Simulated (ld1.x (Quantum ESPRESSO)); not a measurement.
# Pseudopotential generation for Mn: ultrasoft, PBEsol, non-relativistic.

```
Element                 : manganese (Mn)
Generator               : ld1.x (Quantum ESPRESSO) 7.5
Type                    : ultrasoft
Functional              : PBEsol
Relativity              : non-relativistic
Frozen core             : [Ar]
Valence charge          : 7
Reference configuration : 3d5 4s2 4p0
Partial waves           : 4s (bound): rcut 1.45, rcutus 2.00 bohr; 4s channel at 0.05 Ry: rcut 1.45, rcutus 2.00 bohr; 4p (bound, empty): rcut 2.65, rcutus 3.50 bohr; 4p channel at 0.95 Ry: rcut 2.65, rcutus 3.50 bohr; 3d (bound): rcut 1.85, rcutus 2.00 bohr; 3d channel at 1.15 Ry: rcut 1.85, rcutus 2.00 bohr
Local potential         : all-electron potential smoothed inside 2.20 bohr (lloc = -1)
Core correction         : a·sin(br)/r model core inside 1.45 bohr
Augmentation charge     : PSQ, inside the norm-conserving radii
```

All-electron outer shells of the reference configuration (PBEsol, non-relativistic, ld1.x):

```tsv
shell	level (eV)	outermost node (bohr)	outermost maximum (bohr)
3p	-54.18	0.31	0.75
3d	-7.03	–	0.75
4s	-5.04	1.06	2.54
4p	-1.37	1.16	3.38
```

Problem. Is a potential produced?

Solution. No. ld1.x (Quantum ESPRESSO) 7.5 stopped with "run_pseudo: Errors in PS-KS equation": the pseudo-atom solver did not find the valence states with the expected number of nodes, which is the usual sign of a ghost state. Before that it printed "Warning: n=1, l=0 expected 0 nodes, found 1".

The calculation behind this lasted 0.32 s of wall time on one thread (processor not recorded).
